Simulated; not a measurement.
## Molecular dynamics of CH5AlF2

input.yaml

```yaml
crystal:
  periodic: [false, false, false]
  atoms:
    - { symbol: Al, position_ang: [-0.023629, -0.407971, -0.120887] }
    - { symbol: F, position_ang: [-0.004984, -0.010459, 1.751852] }
    - { symbol: F, position_ang: [1.433, 0.110834, -0.73941] }
    - { symbol: C, position_ang: [-1.711478, -0.027703, -0.970099] }
    - { symbol: H, position_ang: [-2.464151, -0.783966, -0.730088] }
    - { symbol: H, position_ang: [-2.10876, 0.939061, -0.646077] }
    - { symbol: H, position_ang: [-1.61258, 0.011744, -2.058443] }
    - { symbol: H, position_ang: [0.178598, -1.855958, 0.731843] }
    - { symbol: H, position_ang: [0.126686, -1.059081, 1.60181] }
basis:
  gaussian: { orbitals: def2-SVPD }
hamiltonian:
  xc: { name: BHLYP }
  dispersion: d4
md:
  timestep: 0.5
  n_steps: 200
  ensemble: nve
  temperature: 100.0
  initial_velocities: maxwell_boltzmann
  seed: 7051
```

Launched with:

```bash
$ dft run input.yaml --threads 4 --pin off --max-ram 5120MiB --backend cpu --events-out ev --progress --plain --runs-dir out
```

It starts at the highest image of a converged band. Of that band: Neighbouring images differ by up to 1.3 eV, so the band resolves the path poorly. A vibrational analysis at the climbing image gives one clearly imaginary mode, 927i cm⁻¹, and a faint second one (28i cm⁻¹) that may be numerical noise or a soft torsion: probably a first-order saddle point.

Output, in part (step lines, the closing report, with atoms numbered from 0):

```
md step     0: t =     0.00 fs  T =   100.0 K  F+E_penalty+E_count = -13142.27348351 eV  E_kin = 0.090482 eV  conserved = -13142.18300151 eV  (27 SCF iters)
md step     1: t =     0.50 fs  T =    99.7 K  F+E_penalty+E_count = -13142.27318194 eV  E_kin = 0.090184 eV  conserved = -13142.18299758 eV  (33 SCF iters)
md step     2: t =     1.00 fs  T =    98.1 K  F+E_penalty+E_count = -13142.27172264 eV  E_kin = 0.088735 eV  conserved = -13142.18298810 eV  (33 SCF iters)
md step     3: t =     1.50 fs  T =    95.4 K  F+E_penalty+E_count = -13142.26925309 eV  E_kin = 0.086279 eV  conserved = -13142.18297401 eV  (33 SCF iters)
md step     4: t =     2.00 fs  T =    91.8 K  F+E_penalty+E_count = -13142.26599403 eV  E_kin = 0.083037 eV  conserved = -13142.18295673 eV  (32 SCF iters)
md step     5: t =     2.50 fs  T =    87.6 K  F+E_penalty+E_count = -13142.26221843 eV  E_kin = 0.079281 eV  conserved = -13142.18293763 eV  (33 SCF iters)
md step     6: t =     3.00 fs  T =    83.2 K  F+E_penalty+E_count = -13142.25822915 eV  E_kin = 0.075311 eV  conserved = -13142.18291795 eV  (33 SCF iters)
md step     7: t =     3.50 fs  T =    79.0 K  F+E_penalty+E_count = -13142.25433851 eV  E_kin = 0.071440 eV  conserved = -13142.18289879 eV  (33 SCF iters)
[... lines left out ...]
Total energy: -13143.34432510 eV, -483.0089950687 hartree
Atom 0 at    -0.128687     0.179282     0.046774 Å, force     2.527369    -0.419313    -0.011167 eV/Å
Atom 1 at    -0.091655     0.324377     1.678442 Å, force    -0.137557     0.327288     0.585642 eV/Å
Atom 2 at     1.382701    -0.183905    -0.614930 Å, force    -0.561993     0.441674     0.256948 eV/Å
Atom 3 at    -1.595212    -0.258305    -0.942038 Å, force    -1.546022    -0.825516    -0.388968 eV/Å
Atom 4 at    -2.493043    -0.156372    -0.322645 Å, force    -0.141452     0.194496    -0.404981 eV/Å
Atom 5 at    -1.733961     0.069988    -1.969810 Å, force    -0.080719     0.188765     0.108853 eV/Å
Atom 6 at    -1.427942    -1.350186    -0.990541 Å, force    -0.059684     0.092259    -0.146356 eV/Å
Atom 7 at     1.927112    -7.243045    -1.530735 Å, force    -0.074879    -0.587741    -0.576243 eV/Å
Atom 8 at     1.855931    -7.795789    -2.071978 Å, force     0.074936     0.588087     0.576273 eV/Å
Dipole moment:    -0.525727     0.150730    -0.278482 e Å
```

The steps, from the saved trajectory:

| time (fs) | T (K) | potential energy less start (eV) | conserved less start (meV/atom) |
| --- | --- | --- | --- |
| 0 | 100 | 0.000 | 0.00 |
| 3 | 83 | 0.015 | 0.01 |
| 6 | 70 | 0.027 | 0.02 |
| 9 | 125 | -0.022 | 0.03 |
| 12 | 309 | -0.189 | 0.00 |
| 15 | 579 | -0.433 | 0.05 |
| 18 | 979 | -0.795 | -0.03 |
| 21 | 1320 | -1.105 | -0.13 |
| 24 | 1507 | -1.274 | -0.12 |
| 27 | 1462 | -1.232 | 0.01 |
| 30 | 1281 | -1.068 | 0.02 |
| 33 | 1140 | -0.941 | -0.02 |
| 36 | 1247 | -1.038 | -0.09 |
| 39 | 1440 | -1.214 | -0.09 |
| 42 | 1475 | -1.244 | 0.02 |
| 45 | 1411 | -1.186 | 0.01 |
| 48 | 1336 | -1.119 | -0.05 |
| 51 | 1310 | -1.096 | -0.11 |
| 54 | 1294 | -1.081 | -0.06 |
| 57 | 1278 | -1.065 | 0.05 |
| 60 | 1305 | -1.090 | 0.02 |
| 63 | 1297 | -1.083 | -0.07 |
| 66 | 1211 | -1.007 | -0.13 |
| 69 | 1076 | -0.884 | -0.07 |
| 72 | 1011 | -0.823 | 0.07 |
| 75 | 1103 | -0.907 | 0.05 |
| 78 | 1218 | -1.012 | -0.05 |
| 81 | 1261 | -1.052 | -0.14 |
| 84 | 1215 | -1.010 | -0.11 |
| 87 | 1124 | -0.926 | 0.03 |
| 90 | 1051 | -0.860 | 0.07 |
| 93 | 1022 | -0.834 | 0.00 |
| 96 | 1125 | -0.929 | -0.13 |
| 99 | 1260 | -1.050 | -0.15 |

The run went to its last step. The conserved energy stayed within 0.17 meV per atom of its start (net change -0.11 meV per atom), so the integration is sound. The kinetic energy rose, since the run started high on the potential surface and went downhill. It ends in pieces (CH3AlF2 + H2), so much of that is their flight and rotation, not heat. A run of 0.1 ps of so small a system gives no equilibrium averages. The orbitals stay closed-shell, which can raise the energy where a bond breaks towards radicals; this wasn't checked here.

Between its relaxed ends the band would form Al1–H8, F2–H9 and break H8–H9. These pairs go: Al1–H8 1.69 → 7.86 Å, F2–H9 1.07 → 9.15 Å, H8–H9 1.18 → 0.78 Å. In the last frame they stand as before the step (other bonds may differ from the relaxed reactants and products). Also parted: Al1–H9 1.85 → 8.49 Å. It ends as CH3AlF2 + H2. Pairs count as bonded within 1.25 times the sum of covalent radii (0.12 Å more for H–H).

Last frame:

```xyz
9
Properties=species:S:1:pos:R:3
Al -0.129 0.179 0.047
F -0.092 0.324 1.678
F 1.383 -0.184 -0.615
C -1.595 -0.258 -0.942
H -2.493 -0.156 -0.323
H -1.734 0.070 -1.970
H -1.428 -1.350 -0.991
H 1.927 -7.243 -1.531
H 1.856 -7.796 -2.072
```

Time of the run: 5.9 min on 4 threads of Intel(R) Xeon(R) Platinum 8259CL CPU @ 2.50GHz (Skylake/Cascade Lake), with other jobs on the host, peak memory 0.33 GiB.
